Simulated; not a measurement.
Valence configurations of Lr I (all share [Rn]). Method: Dirac Kohn-Sham, LDA (Slater exchange, Perdew-Wang correlation), spin-unpolarised, spherical densities, finite nucleus; open shells fill j = l - 1/2 first; Fermi nuclear charge, rms radius 5.95 fm (estimated from 0.836 A^(1/3) + 0.57 fm); computed with a radial shooting solver on a logarithmic mesh with Libxc functionals. Energies are relative to 5f14 7s2 7p1; eigenvalues in eV.

| valence | E (eV) | e(5f5/2) | e(5f7/2) | e(6d3/2) | e(7p1/2) | e(7s1/2) |
|---|---|---|---|---|---|---|
| 5f14 7s2 7p1 | 0.000 | -14.984 | -12.323 | - | -2.505 | -6.274 |
| 5f14 6d1 7s1 7p1 | 3.219 | -13.911 | -11.253 | -2.635 | -2.357 | -5.952 |
| 5f13.5 6d0.5 7s2 7p1 | 5.032 | -17.447 | -14.730 | -3.759 | -2.629 | -6.564 |
| 5f13.5 6d1 7s1.5 7p1 | 6.470 | -16.815 | -14.100 | -3.427 | -2.533 | -6.371 |
| 5f13 6d1 7s2 7p1 | 10.973 | -19.889 | -17.116 | -4.320 | -2.728 | -6.811 |
| 5f13 6d1 7s1.5 7p1.5 | 13.035 | -20.471 | -17.697 | -4.762 | -2.981 | -7.148 |
| 5f13 7s2 7p2 | 13.051 | -22.589 | -19.808 | - | -3.465 | -7.934 |
| 5f12.5 6d1 7s2 7p1.5 | 18.981 | -23.681 | -20.849 | -5.742 | -3.187 | -7.598 |
| 5f12.5 6d1 7s1.5 7p2 | 21.206 | -24.240 | -21.406 | -6.170 | -3.423 | -7.913 |
| 5f11.5 6d2 7s2 7p1.5 | 35.952 | -28.632 | -25.688 | -6.838 | -3.329 | -7.981 |

NIST lists [Rn] 5f14 7s2 7p1 as the ground configuration; this level of theory agrees among the configurations tried. The energies are those of spherical spin-averaged densities, not of single terms.

Timing: 10 timed runs behind this took 0.2 to 0.23 s of wall time each (median 0.22 s), on one thread (processor not recorded).
